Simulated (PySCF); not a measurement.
**Computed structure and properties of [La(NCS)2]+**

System: [La(NCS)2]+ (singlet); start: template (C2v). Method: PySCF 2.14.0, RKS PBE0, La def2-SVP with ECP46, N def2-SVP, C def2-SVP, S def2-SVP; non-relativistic Hamiltonian with scalar-relativistic core potentials where named; density fitting; no spin-orbit coupling.

Input of the relaxation:

```python
mol = gto.M(atom='''
La     0.00000     0.00000    -0.78558
N      2.22400    -0.00000     0.20972
C      3.31020    -0.00000     0.69582
S      4.77980    -0.00000     1.35352
N     -2.22400     0.00000     0.20972
C     -3.31020     0.00000     0.69582
S     -4.77980     0.00000     1.35352''',
    basis={'La': 'def2-SVP', 'N': 'def2-SVP', 'C': 'def2-SVP', 'S': 'def2-SVP'},
    ecp={'La': 'def2-SVP'},
    charge=1, spin=0)
mf = dft.RKS(mol, xc='PBE0')
mf.grids.atom_grid = (50, 194)  # f atoms: unpruned, at least (60, 302)
mf = mf.density_fit()  # fitting sets: La def2-universal-JKFIT, N def2-universal-JKFIT, C def2-universal-JKFIT, S def2-universal-JKFIT
mf.conv_tol = 1e-08; mf.max_cycle = 55
mf.kernel(dm0)  # dm0: converged density of the start geometry
# quasi-Newton relaxation in Cartesian coordinates to a largest gradient under 0.00045 Eh/bohr, steps kept in the point group
```

Run from Python with OMP_NUM_THREADS=2; the lines above give its settings. Where DIIS fails, smearing, a level shift and second-order steps follow.
It took 3.1 min on 2 threads of Intel(R) Xeon(R) Processor (shared host), from the converged density of the start.

Course of the relaxation:

| step | energy above end (eV) | largest force component within the symmetry (eV/Å) |
| --- | --- | --- |
| 0 | 0.8809 | 3.935 |
| 1 | 0.4368 | 1.829 |
| 2 | 0.2159 | 1.115 |
| 3 | 0.1589 | 0.562 |
| 4 | 0.1085 | 0.517 |
| 5 | 0.0440 | 0.383 |
| 6 | 0.0297 | 0.177 |
| 7 | 0.0258 | 0.174 |
| 11 | 0.0030 | 0.185 |
| 12 | 0.0023 | 0.176 |
| 13 | 0.0009 | 0.086 |
| 14 | 0.0002 | 0.037 |
| 15 | 0.0000 | 0.020 |
| 16 | 0.0000 | 0.017 |
(The steps between are left out.)

Relaxed geometry (C2v):

```xyz
7

La    0.0000    0.0000   -1.3645
N     1.7817    0.0000   -0.0498
C     2.6783    0.0000    0.7762
S     3.8330    0.0000    1.8221
N    -1.7817    0.0000   -0.0498
C    -2.6783    0.0000    0.7762
S    -3.8330    0.0000    1.8221
```

```tsv
contact	Å
La1–N2 (NCS)	2.214
La1–N5 (NCS)	2.214
```

On the finer grid (75, 302):

```yaml
HOMO: -10.76 eV
LUMO: -6.78 eV
Dipole_about_the_centre_of_mass: 8.15 D
Set_of_Mulliken_populations_of_La1_outside_the_core_potential: s 2.12, p 6.05, d 1.25, f 0.12
D3_BJ_dispersion_energy_not_in_the_energies: -0.227 eV
```

| atom | Mulliken (e) | Löwdin (e) | spin (e) |
| --- | --- | --- | --- |
| La1 | 1.45 | 1.16 | 0.00 |
| N2 | -0.30 | -0.22 | 0.00 |
| C3 | 0.05 | -0.08 | 0.00 |
| S4 | 0.02 | 0.22 | 0.00 |
| N5 | -0.30 | -0.22 | 0.00 |
| C6 | 0.05 | -0.08 | 0.00 |
| S7 | 0.02 | 0.22 | 0.00 |

On the grid (50, 194), as all that follows. Harmonic modes: a minimum within the noise of the softest modes; lowest 24 cm⁻¹ (negative: unstable), highest 2049 cm⁻¹, zero-point energy 0.575 eV.

Taking off one NCS (charge -1, singlet; the rest: singlet) in vacuum, both parts rigid, costs 12.27 eV; the small basis without counterpoise inflates it. Most of it is the attraction of opposite charges; other ways to part are cheaper, and one spin state was tried for the rest.

Rigid scan of NCS along the line from its metal:

(distance to N2 (Å), energy (eV)): (1.91, 1.167), (2.01, 0.454), (2.11, 0.100), (2.21, 0.000), (2.31, 0.077), (2.41, 0.273), (2.61, 0.861), (2.91, 1.882), (3.31, 3.075), (3.81, 4.076)

One start shape was tried, so this needn't be the lowest isomer.
